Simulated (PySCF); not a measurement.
A mixed set of molecules.

All values: wB97X-D/def2-SVPD (PySCF) at PBE0-D3(BJ)/def2-SVP geometries, gas phase, one conformer each. Core orbitals are frozen in the response; Δα² is half the sum of the squared differences of the principal polarisabilities. The calculation is non-relativistic, for germanium too.

**Question.** Rank by dipole moment, lowest first.
A. `[CH3:1][C@@H:2]([GeH3:3])[GeH2:4][O:5][SiH3:6]` with C1–C2–Ge4–O5 -164°, C2–Ge4–O5–Si6 -69°
B. `[BH2:1][N:2]([BH2:3])[CH2:4][CH3:5]` with B1–N2–C4–C5 90°
C. `[CH3:1][Ge@H:2]([CH2:3][SiH3:4])[O:5][GeH3:6]` with C1–Ge2–C3–Si4 -35°, C1–Ge2–O5–Ge6 67°

**Answer.** C (1.02 D), B (1.57 D), A (1.89 D).

**Question.** Rank by mean static polarisability, lowest first.
A. `[SiH3][GeH2][GeH2][O]CC`
B. `[CH3][Ge@H]([CH2][SiH3])[O][GeH3]`
C. `BN(B)CC`

**Answer.** C (9.27 Å³), B (16.84 Å³), A (18.69 Å³).

**Question.** Rank by polarisability anisotropy Δα, highest first.
A. `[CH3:1][Ge@H:2]([CH2:3][SiH3:4])[O:5][GeH3:6]` with C1–Ge2–C3–Si4 -35°, C1–Ge2–O5–Ge6 67°
B. `[CH3:1][CH2:2][O:3][GeH2:4][GeH2:5][SiH3:6]` with C1–C2–O3–Ge4 180°, C2–O3–Ge4–Ge5 -178°, O3–Ge4–Ge5–Si6 -2°
C. `[BH2:1][N:2]([BH2:3])[CH2:4][CH3:5]` with B1–N2–C4–C5 90°
D. `[CH3:1][C@@H:2]([GeH3:3])[GeH2:4][O:5][SiH3:6]` with C1–C2–Ge4–O5 -164°, C2–Ge4–O5–Si6 -69°

**Answer.** B (5.19 Å³), D (3.56 Å³), C (2.58 Å³), A (1.96 Å³).

All values together:

| SMILES | formula | μ (D) | HOMO (eV) | LUMO (eV) | α (Å³) | Δα (Å³) | electrons | α per electron (Å³) | ΔSCF removal energy (eV) |
| --- | --- | --- | --- | --- | --- | --- | --- | --- | --- |
| [CH3][Ge@H]([CH2][SiH3])[O][GeH3] | C2H12Ge2OSi | 1.02 | -9.70 | 1.66 | 16.84 | 1.96 | 110 | 0.153 | 9.73 |
| BN(B)CC | C2H9B2N | 1.57 | -10.58 | 0.66 | 9.27 | 2.58 | 38 | 0.244 | 10.74 |
| CC[O][GeH2][GeH2][SiH3] | C2H12Ge2OSi | 0.98 | -9.47 | 1.20 | 18.69 | 5.19 | 110 | 0.170 | – |
| C[C@@H]([GeH3])[GeH2][O][SiH3] | C2H12Ge2OSi | 1.89 | -9.74 | 1.52 | 17.00 | 3.56 | 110 | 0.155 | 9.77 |

Conformers: `[CH3:1][Ge@H:2]([CH2:3][SiH3:4])[O:5][GeH3:6]` with C1–Ge2–C3–Si4 -35°, C1–Ge2–O5–Ge6 67°; `[BH2:1][N:2]([BH2:3])[CH2:4][CH3:5]` with B1–N2–C4–C5 90°; `[CH3:1][CH2:2][O:3][GeH2:4][GeH2:5][SiH3:6]` with C1–C2–O3–Ge4 180°, C2–O3–Ge4–Ge5 -178°, O3–Ge4–Ge5–Si6 -2°; `[CH3:1][C@@H:2]([GeH3:3])[GeH2:4][O:5][SiH3:6]` with C1–C2–Ge4–O5 -164°, C2–Ge4–O5–Si6 -69°.

A dash marks a removal energy that wasn't run or isn't settled.

Timing: 4 timed runs behind this (TDDFT wB97X-D/def2-SVPD; inputs of 14 to 18 atoms) took 1.8 to 16 min of wall time each, on one thread of various Arm Neoverse processors. The hosts were shared, so the times are rough.
